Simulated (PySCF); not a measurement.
Identify the unknown among the candidates.

* UV, first state: lowest singlet excitation: 4.87 eV (255 nm, f = 0.003) [TDDFT PBE0/def2-SVPD]
* Polarisability: 123.4 au [PBE0/def2-SVPD]
* Valence photoelectron: vertical ionisation energy: 8.95 eV [ΔSCF PBE0/def2-SVPD]
* Triplet: lowest triplet excitation (Tamm–Dancoff): 4.11 eV [TDA PBE0/def2-SVPD]
* 1H NMR: chemical shifts (computed TMS as zero) by class: 8.54 (1 H), 7.81 (1 H), 7.57 (1 H), 7.06 (1 H), 5.25 (1 H), 5.09 (1 H), 4.09 (1 H), 2.02 (2 H), 1.17 (2 H) ppm [GIAO PBE0/pcSseg-1]
* NMR, other nuclei: isotropic shieldings of nuclei other than C and H, by class: -89 (1 N), 379 (1 Si) ppm [GIAO PBE0/pcSseg-1]
* 13C NMR: chemical shifts (computed TMS as zero) by class: 177.4 (1 C), 153.6 (1 C), 142.4 (1 C), 125.7 (1 C), 125.7 (1 C), 46.9 (1 C), 16.9 (2 C) ppm [GIAO PBE0/pcSseg-1]
* Dipole: 1.56 D [PBE0/def2-SVPD]
* Rotational structure: rotational constants A, B, C: 3.055, 0.672, 0.618 GHz [PBE0-D3(BJ)/def2-SVP]

Electronic properties: PySCF, gas phase, density fitting. Levels stand in brackets. Isolated species at its PBE0-D3(BJ)/def2-SVP geometry (one conformer only). NMR values are class means; diastereotopic atoms form classes of their own.

Question: Which candidate is it?
A. `c1cc(C2C[SiH2]C2)ccn1`
B. `CC#N->[Si](Cl)(Cl)(Cl)(Cl)<-N#CC`
C. `c1ccc(C2C[SiH2]C2)nc1`

Answer: C. It is `c1ccc(C2C[SiH2]C2)nc1`. Numbering: `[cH:1]1[cH:2][cH:3][c:4]([CH:5]2[CH2:6][SiH2:7][CH2:8]2)[n:9][cH:10]1`. Its formula, C8H11NSi, gives 5 degrees of unsaturation: 2 rings and 3 π bonds in the structure found (Kekulé form). 8 carbons fall into 7 classes; from least to most shielded: substituted aromatic carbon [C4] (177.4 ppm), aromatic CH next to a ring nitrogen [C10] (153.6 ppm), aromatic CH carbon [C2] (142.4 ppm), aromatic CH carbon [C3] (125.7 ppm), aromatic CH carbon [C1] (125.7 ppm), benzylic-type carbon [C5] (46.9 ppm), ring sp3 carbon bound to silicon [C6/C8] (16.9 ppm, 2 C). Hydrogen classes from least to most shielded: 1 H on an aromatic CH next to a ring nitrogen, C10 (8.54 ppm), 1 H on an aromatic CH carbon, C2 (7.81 ppm), 1 H on an aromatic CH carbon, C3 (7.57 ppm), 1 H on an aromatic CH carbon, C1 (7.06 ppm), 1 H on an SiH2 silicon, Si7 (5.25 ppm), 1 H on an SiH2 silicon, Si7 (5.09 ppm), 1 H on a benzylic-type carbon, C5 (4.09 ppm), 2 H on 2 like atoms (sp3 carbon bound to silicon), C6/C8 (2.02 ppm), 2 H on 2 like atoms (sp3 carbon bound to silicon), C6/C8 (1.17 ppm). The other shieldings belong to: -89 ppm, pyridine-type nitrogen [N9]; 379 ppm, SiH2 silicon [Si7]. S1 is mainly HOMO→LUMO (weight 0.96); the largest Löwdin shares of the orbital it empties are 0.53 on the pyridine-type nitrogen, 0.10 on the aromatic CH next to a ring nitrogen, 0.08 on the substituted aromatic carbon and 0.05 on the benzylic-type carbon, of the orbital it fills 0.25 on an aromatic CH carbon, 0.22 on the pyridine-type nitrogen, 0.13 on the aromatic CH next to a ring nitrogen and 0.12 on an aromatic CH carbon. The optimised geometry has point group Cs and is an asymmetric top.

The others, at the same levels:
- `c1cc(C2C[SiH2]C2)ccn1` fails: it has 5 carbon classes against 7; its computed 13C shifts are 165.5 (1 C), 156.2 (2 C), 126.2 (2 C), 43.6 (1 C), 17.9 (2 C) ppm, 1H shifts are 8.73 (2 H), 7.17 (2 H), 5.22 (1 H), 5.07 (1 H), 3.53 (1 H), 1.94 (2 H), 1.22 (2 H) ppm and dipole moment is 2.64 D (against 1.56 D).
- `CC#N->[Si](Cl)(Cl)(Cl)(Cl)<-N#CC` fails: it has 6 hydrogens where the 1H data count 11; its computed 13C shifts are 113.6 (2 C), 1.4 (2 C) ppm, 1H shifts are 2.19 (6 H) ppm and rotational constant A is 0.581 GHz (against 3.055 GHz).

Each candidate is one conformer, not necessarily the lowest. The conformers computed, where there is a choice (atom-mapped SMILES and torsion angles):
- `[cH:1]1[cH:2][cH:3][c:4]([CH:5]2[CH2:6][SiH2:7][CH2:8]2)[n:9][cH:10]1`: C3–C4–C5–C6 -58°
- `[cH:1]1[cH:2][c:3]([CH:4]2[CH2:5][SiH2:6][CH2:7]2)[cH:8][cH:9][n:10]1`: C2–C3–C4–C5 -57°

Wall time of the runs: PBE0/pcSseg-1 NMR shielding (3 runs, 17 to 21 atoms), 36 to 93 s each on 1 to 2 threads; PBE0-D3(BJ)/def2-SVP geometry optimisation (2 runs, 17 to 21 atoms), 2.3 to 2.9 min each on 1 to 2 threads; TDDFT PBE0/def2-SVPD (2 runs, 21 atoms), 8.1 to 17 min each on one thread. They ran on various Arm Neoverse and Intel Xeon processors. This isn't a like-for-like benchmark. The hosts were shared, so the times are rough.
